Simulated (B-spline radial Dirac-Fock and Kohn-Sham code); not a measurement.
**No⁴⁺: non-radiative channels of the 1s vacancy**

System: the No⁴⁺ ion, [Rn] 5f12.

Calculated with an atomic code on a B-spline grid, using independent-particle rates on relativistic LDA orbitals of the hole state (multipoles up to L = 3, Coulomb Auger matrix elements, transition energies from Dirac-Fock). Kinetic energies are configuration averages from the vacuum level; the two-hole energies are estimated from single-hole states. The rates lack the Breit term, which in heavy atoms raises K-L1L1 and K-L1L2.

```tsv
transition	kinetic energy (eV)	width (meV)	share (%)
K-L1L1	90297.3	290	11.4
K-L1L2	91271.6	503	19.8
K-L1L3	97739.5	191	7.5
K-L2L3	98638.5	397	15.7
K-L3L3	105092.0	107	4.2
K-L1M1	112079.7	121	4.8
K-L1M2	112501.0	120	4.7
K-L2M1	113038.3	84.0	3.3
K-L2M3	115022.1	87.6	3.5
K-L3M2	119882.7	71.3	2.8
```

The listed channels hold 78 % of the non-radiative rate. Summed by principal shells, of 2.53 eV in all: KLL 59.6 %, KLM 26.0 %, KLN 7.1 %, KMM 2.7 %, KLO 1.9 %, KMN 1.5 %.
